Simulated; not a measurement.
Reactions of H₅N₃OW (`[NH]=[W](=[NH])([NH2])[OH]`).

Isolated molecules relaxed with PBE0-D4/def2-TZVP; ΔE leaves out vibrations. CCSD(T)/CBS is the MP2 limit (def2-TZVPP, def2-QZVPP) plus CCSD(T) − MP2 in def2-TZVPP, frozen cores. This one scheme is used for every species. DFT in def2-TZVPP. def2 core potentials past Kr. For Ge, W outer-core shells are correlated without core-valence functions, which leaves a few kJ/mol of doubt a bond. Scalar relativity is left out up to krypton. Each species was taken in one conformer, which may not be the lowest.

```json
{"reaction": "`[NH]=[W](=[NH])([NH2])[OH]` + NH₃ → `[NH]=[W](=[NH])([NH2])[NH2]` + H₂O", "B2PLYP (kJ/mol)": "33", "r2SCAN-D4 (kJ/mol)": "36", "CCSD(T)/CBS(def2) (kJ/mol)": "26"}
{"reaction": "`[NH]=[W](=[NH])([NH2])[OH]` + CH₄ → `[CH3][W](=[NH])(=[NH])[OH]` + NH₃", "B2PLYP (kJ/mol)": "82", "r2SCAN-D4 (kJ/mol)": "83", "CCSD(T)/CBS(def2) (kJ/mol)": "76"}
{"reaction": "`[NH]=[W](=[NH])([NH2])[OH]` + HCl → `[NH]=[W](=[NH])([OH])[Cl]` + NH₃", "B2PLYP (kJ/mol)": "-68", "r2SCAN-D4 (kJ/mol)": "-68", "CCSD(T)/CBS(def2) (kJ/mol)": "-64"}
{"reaction": "`[NH]=[W](=[NH])([NH2])[OH]` + CH₃OH → `C[O][W](=[NH])(=[NH])[OH]` + NH₃", "B2PLYP (kJ/mol)": "-37", "r2SCAN-D4 (kJ/mol)": "-39", "CCSD(T)/CBS(def2) (kJ/mol)": "-33"}
{"reaction": "`[NH]=[W](=[NH])([NH2])[OH]` + `N[CH2][GeH2][NH2]` → `[NH]=[W](=[NH])([NH2])[NH2]` + `N[CH2][GeH2][OH]`", "B2PLYP (kJ/mol)": "2", "r2SCAN-D4 (kJ/mol)": "5", "CCSD(T)/CBS(def2) (kJ/mol)": "1"}
{"reaction": "`[NH]=[W](=[NH])([NH2])[OH]` + H–F → `[NH]=[W](=[NH])([OH])[F]` + NH₃", "B2PLYP (kJ/mol)": "-61", "r2SCAN-D4 (kJ/mol)": "-67", "CCSD(T)/CBS(def2) (kJ/mol)": "-48"}
{"reaction": "`[NH]=[W](=[NH])([NH2])[OH]` + H₂O → `[NH]=[W](=[NH])([OH])[OH]` + NH₃", "B2PLYP (kJ/mol)": "-29", "r2SCAN-D4 (kJ/mol)": "-32", "CCSD(T)/CBS(def2) (kJ/mol)": "-21"}
{"reaction": "`[NH]=[W](=[NH])([NH2])[OH]` + H–F → `[NH]=[W](=[NH])([NH2])[F]` + H₂O", "B2PLYP (kJ/mol)": "-38", "r2SCAN-D4 (kJ/mol)": "-41", "CCSD(T)/CBS(def2) (kJ/mol)": "-33"}
{"reaction": "`[NH]=[W](=[NH])([NH2])[OH]` + HCl → `[NH]=[W](=[NH])([NH2])[Cl]` + H₂O", "B2PLYP (kJ/mol)": "-46", "r2SCAN-D4 (kJ/mol)": "-43", "CCSD(T)/CBS(def2) (kJ/mol)": "-49"}
```

Largest T1 diagnostic: 0.020, for `[NH]=[W](=[NH])([OH])[OH]`.

Wall-clock times of runs on species here (2 to 12 atoms): PBE0-D4/def2-TZVPP single point (17 runs), 0.15 to 5.5 s each on 2 to 4 threads; CCSD(T)/def2-QZVPP single point (6 runs), 0.75 to 87 s each on 2 threads; r2SCAN-D4/def2-TZVPP single point (17 runs), 0.45 to 8.5 s each on 2 to 4 threads; PBE0-D4/def2-TZVP relaxation (17 runs), 0.65 s to 2.4 min each on 2 to 4 threads; PBE0-D4/def2-TZVP vibrational analysis (16 runs), 0.8 s to 4 min each on 2 to 4 threads; CCSD(T)/def2-TZVPP single point (17 runs), 0.25 s to 8.8 min each on 2 to 4 threads, plus one NVIDIA H100 GPU for one of the runs. They ran on various AMD EPYC, Arm Neoverse and Intel Xeon processors (where recorded). Some hosts and some GPUs were shared, and the program was a development build.
